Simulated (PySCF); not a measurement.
Screening by computed properties: pick the candidate that meets the target.

All species are isolated and taken at one optimised geometry, non-relativistic unless stated. Electronic properties by PySCF.

Dipoles, sizes and rotational constants follow the conformer. The torsions of the flexible species, by atom-mapped SMILES:
- `[CH:1]#[C:2][Si@@:3]([F:4])([C:5]#[C:6][CH3:7])[N:8]([CH3:9])[CH3:10]`: C2–Si3–N8–C9 154°
- `[CH3:1][C:2]([CH3:3])([CH3:4])[NH:5][SiH2:6][O:7][SiH3:8]`: C1–C2–N5–Si6 -85°, C2–N5–Si6–O7 168°, N5–Si6–O7–Si8 39°
- `[CH2:1]=[CH:2][c:3]1[cH:4][c:5]([S:6][SiH2:7][SiH3:8])[n:9][nH:10]1`: C1–C2–C3–C4 1°, C4–C5–S6–Si7 179°, C5–S6–Si7–Si8 -54°

The conformers of `CC[C@@](CO)(OC)O[SiH3]` aren't listed.

Question: Wanted: HOMO energy above -6.5 eV (PBE0/pcSseg-1) and HOMO–LUMO gap below 6.6 eV (PBE0/pcSseg-1), at GFN2-xTB geometries. Which candidate meets both?
A. `CC(C)(C)N[SiH2]O[SiH3]`
B. `C(C)[C@@](O[SiH3])(CO)OC`
C. `C/N=C\C#C[C@@]1([SiH3])C[C@H]1F`
D. `C#C[Si@@](F)(C#CC)N(C)C`
E. `c1(S[SiH2][SiH3])cc(C=C)[nH]n1`

Answer: E. Computed values:
```
                        species  HOMO energy  HOMO–LUMO gap
       C(C)[C@@](O[SiH3])(CO)OC     -7.67 eV        8.43 eV
C/N=C\C#C[C@@]1([SiH3])C[C@H]1F     -7.19 eV        6.15 eV
         CC(C)(C)N[SiH2]O[SiH3]     -6.70 eV        7.15 eV
        C#C[Si@@](F)(C#CC)N(C)C     -6.53 eV        6.00 eV
 c1(S[SiH2][SiH3])cc(C=C)[nH]n1     -6.41 eV        5.11 eV
```

Timing: 5 timed runs behind this (PBE0/pcSseg-1 NMR shielding; inputs of 20 to 23 atoms) took 56 s to 3.1 min of wall time each (median 1.9 min), on one thread of various Arm Neoverse and Intel Xeon processors. The hosts were shared with other jobs.
